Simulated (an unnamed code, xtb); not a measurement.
## Redistribution: CHBrF2 + CH3I → CHF2I + CH3Br

Species: CHBrF2 (bromodifluoromethane) `FC(F)Br`, singlet; CH3I (methyl iodide) `CI`, singlet; CHF2I (difluoroiodomethane) `FC(F)I`, singlet; CH3Br (bromomethane) `CBr`, singlet. The partners trade Br for I; both sit on C, so the bond types are kept.

Shapes, held fixed at every level: PBE0-D4/def2-TZVP. Programs: unnamed code, xtb 6.7.1. The zero-point and thermal change to 298 K, harmonic and unscaled (PBE0-D4/def2-TZVP), is +0.4 kJ/mol.

```tsv
level	kind	ΔH(298 K) (kJ/mol)	less CCSD(T)/def2-TZVPP
GFN2-xTB	semi-empirical	-0.1	-14.2
HF/def2-SVP	Hartree–Fock	+18.8	+4.7
HF/def2-TZVPP	Hartree–Fock	+15.1	+1.0
B3LYP-D4/def2-TZVPP	global hybrid	+10.7	-3.4
B2PLYP/def2-TZVPP	double hybrid	+12.4	-1.7
MP2/def2-TZVPP	perturbation theory	+14.9	+0.8
CCSD(T)/def2-SVP	coupled cluster or CI	+16.8	+2.7
CCSD/def2-TZVPP	coupled cluster or CI	+14.3	+0.2
CCSD(T)/def2-TZVPP	coupled cluster or CI	+14.1	0.0
```

The highest level, CCSD(T)/def2-TZVPP, gives ΔH(298 K) = +14.1 kJ/mol; the levels span -0.1 to +18.8. They disagree on the sign: 8 of 9 are positive. The column of differences is taken from that level and isn't an error. No measured value is set beside it here. For atoms past krypton def2 sets carry core potentials with scalar relativity. Relativity is left out for Br. Outer-core shells of Br, I are correlated in most correlated rows, in sets that cover them unevenly.

Hardware: 1 to 4 threads of various AMD EPYC, Arm Neoverse and Intel Xeon processors (where recorded). The unnamed code was a development build.
